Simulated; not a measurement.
`[F][AlH][CH2][GeH3]` + H₂O → `[OH][AlH][CH2][GeH3]` + H–F  (formal hydrolysis of the Al–F bond)

Gas-phase electronic energies from the program, PBE0-D4/def2-TZVP geometries. CCSD(T)/CBS is the MP2 limit (def2-TZVPP, def2-QZVPP) plus CCSD(T) − MP2 in def2-TZVPP, frozen cores. This one scheme is used for every species. DFT in def2-TZVPP. For Ge outer-core shells are correlated without core-valence functions, which leaves a few kJ/mol of doubt a bond. Scalar relativity is left out up to krypton. One conformer a species, not always the lowest.

```csv
level,ΔE (kJ/mol)
LDA (SPW92),44.6
r2SCANh-D4,49.8
B2PLYP,51.0
BHLYP,53.5
```

**Question.** What does CCSD(T)/CBS give? (An estimate is asked.)

**Answer.** Computed: +50.0 kJ/mol. The listed levels differ from it by -5.4, -0.2, 1.0, 3.5 kJ/mol.

Largest T1 diagnostic among the species: 0.012.

Leaving LDA and LC-ωPBE aside and taking each functional with its dispersion term where it has one, the values, not all of them listed here, spread over 5.2 kJ/mol, from revPBE-D4 to B97M-V. LDA lies −5.3 kJ/mol from PBE without D4. In def2-TZVPP, CCSD(T) changes the Hartree–Fock value by −7.4 kJ/mol (the triples alone add −1.2 kJ/mol) and MP2 changes it by −8.6 kJ/mol.

CCSD(T)/CBS has its own doubt, a few kJ/mol and more with outer-core shells, so smaller differences from it don't rank the levels.

Wall times of runs on species here (2 to 11 atoms): CCSD(T)/def2-QZVPP single point (2 runs), 0.75 to 1.4 s each on 2 threads; CCSD(T)/def2-TZVPP single point (4 runs), 0.25 s to 2.7 min each on 2 to 4 threads. They ran on Arm Neoverse V1 or Arm Neoverse V2 (where recorded). Some hosts were shared, so the times are rough. The program was a development build.
